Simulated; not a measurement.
The thorium ion Th3.25+, configuration [Xe] 4f14 5d10 5f(up 0.5, down 0.5) 6p6 6s(up 1, down 0.75) (fractional occupations, a model configuration).

Calculated with a radial shooting solver on a logarithmic mesh with Libxc functionals: scalar-relativistic Kohn-Sham, SCAN, spin-polarised, spherical densities, finite nucleus; meta-GGA in the generalised Kohn-Sham scheme; Fermi nuclear charge, rms radius 5.7848 fm.

Energy parts (eV):
part                       energy
total                  -719348.32
kinetic                 837627.26
electron-nucleus      -1811391.55
Hartree                 266781.15
exchange-correlation    -12365.17

Orbitals (lengths in bohr, moments of r in powers of bohr; r(max) is where P^2 peaks):
| orbital | occ. | eigenvalue (eV) | <1/r> | r(max) | <r> |
|---|---|---|---|---|---|
| 1s up | 1 | -110053.6 | 117.9 | 0.008451 | 0.01410 |
| 1s down | 1 | -110053.5 | 117.9 | 0.008451 | 0.01410 |
| 2s up | 1 | -20461.55 | 27.81 | 0.04992 | 0.05920 |
| 2s down | 1 | -20461.54 | 27.81 | 0.04992 | 0.05920 |
| 2p up | 3 | -17133.10 | 23.49 | 0.04242 | 0.05486 |
| 2p down | 3 | -17133.08 | 23.49 | 0.04242 | 0.05486 |
| 3s up | 1 | -5159.950 | 10.27 | 0.1410 | 0.1526 |
| 3s down | 1 | -5159.940 | 10.27 | 0.1410 | 0.1526 |
| 3p up | 3 | -4226.337 | 9.050 | 0.1433 | 0.1564 |
| 3p down | 3 | -4226.325 | 9.050 | 0.1433 | 0.1564 |
| 3d up | 5 | -3384.292 | 8.409 | 0.1172 | 0.1423 |
| 3d down | 5 | -3384.276 | 8.409 | 0.1172 | 0.1423 |
| 4s up | 1 | -1321.320 | 4.468 | 0.3149 | 0.3316 |
| 4s down | 1 | -1321.308 | 4.468 | 0.3149 | 0.3316 |
| 4p up | 3 | -1014.819 | 3.957 | 0.3352 | 0.3560 |
| 4p down | 3 | -1014.808 | 3.957 | 0.3352 | 0.3560 |
| 4d up | 5 | -694.8281 | 3.572 | 0.3389 | 0.3705 |
| 4d down | 5 | -694.8086 | 3.572 | 0.3389 | 0.3705 |
| 4f up | 7 | -353.4833 | 3.220 | 0.2967 | 0.3703 |
| 4f down | 7 | -353.4528 | 3.220 | 0.2967 | 0.3703 |
| 5s up | 1 | -308.0746 | 1.985 | 0.6605 | 0.6989 |
| 5s down | 1 | -308.1399 | 1.985 | 0.6606 | 0.6991 |
| 5p up | 3 | -214.9992 | 1.721 | 0.7329 | 0.7856 |
| 5p down | 3 | -215.0820 | 1.720 | 0.7330 | 0.7857 |
| 5d up | 5 | -113.6655 | 1.416 | 0.8325 | 0.9318 |
| 5d down | 5 | -113.6886 | 1.417 | 0.8325 | 0.9314 |
| 5f up | 0.5 | -25.3156 | 0.8585 | 1.155 | 1.533 |
| 5f down | 0.5 | -25.2125 | 0.8576 | 1.154 | 1.536 |
| 6s up | 1 | -69.3019 | 0.8463 | 1.420 | 1.547 |
| 6s down | 0.75 | -68.9754 | 0.8480 | 1.416 | 1.546 |
| 6p up | 3 | -46.5206 | 0.6950 | 1.677 | 1.849 |
| 6p down | 3 | -46.2066 | 0.6931 | 1.689 | 1.854 |

The highest occupied level is 5f down at -25.212 eV. Summed over all electrons, <r^2> = 51.03 bohr^2, which gives a Langevin (diamagnetic) susceptibility term of -40.4 x 10^-6 cm^3/mol. The density falls to 0.001 e/bohr^3 at r = 3.62 bohr.

The run behind this took 0.28 s on one thread (processor not recorded).
